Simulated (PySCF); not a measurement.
(Z)-1,3,3-trifluoroprop-1-ene (C3H3F3), SMILES F/C=C\C(F)F. Heavy atoms are numbered as in [F:1]/[CH:2]=[CH:3]\[CH:4]([F:5])[F:6]. Hydrogens are named by the atom that carries them.

The structure is a stationary point at PBE0-D3(BJ)/def2-SVP. The values are those of a single conformer.

Computed with PBE/def2-TZVP (PySCF).

ESP charges are fitted to the potential on shells at 1.4 to 2.0 van der Waals radii. Atomic charges (e), one atom of each kind:

```tsv
atom	Löwdin	meta-Löwdin	ESP fit	IAO
F1	0.21	-0.23	-0.09	-0.24
C2 (CH)	-0.28	0.17	0.01	0.16
C3 (CH)	-0.19	-0.21	-0.39	-0.25
C4 (CH)	-0.50	0.42	0.53	0.42
F5	0.17	-0.28	-0.23	-0.29
H on C2	0.13	0.13	0.16	0.16
H on C3	0.16	0.15	0.20	0.18
H on C4	0.13	0.12	0.05	0.15
```

Computed Mayer and Wiberg (Löwdin basis) orders of the bonds:
| bond | Mayer | Wiberg |
|---|---|---|
| F1–C2 | 1.11 | 1.80 |
| C2–C3 | 1.84 | 2.07 |
| C3–C4 | 1.00 | 1.22 |
| C4–F5 | 1.11 | 1.74 |
| C4–F6 | 1.11 | 1.74 |
